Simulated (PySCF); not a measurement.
Rn: ionisation energy

Rn [Rn] (1S) → Rn⁺ [Xe] 4f14 5d10 6s2 6p5 (2P), as a difference of total energies. All numbers are calculated (PySCF 2.14, scalar relativity through the core potential, in aug-cc-pwCVDZ-PP with ECP60MDF (6s5p4d1f, 48 functions)). Correlated levels: valence: 5s2 5p6 5d10 frozen. The calculations carry no spin-orbit coupling.

| method | ionisation energy (eV) |
| --- | --- |
| UHF | 10.873 |
| MP2 (valence) | 11.501 |
| SCS-MP2 (valence) | 11.447 |
| CCSD (valence) | 11.453 |
| CCSD(T) (valence) | 11.472 |

Question: How much does correlation contribute at CCSD(T) (valence)?

Answer: 11.472 − (10.873) = 0.599 eV, measured against UHF.

The reference lies between the lowest fine-structure levels, while these numbers refer to the centres of the terms.

Errors of the correlated levels include the incompleteness of this basis and the frozen core.

For comparison: 10.748 eV (measured; NIST Atomic Spectra Database, ionization energies).
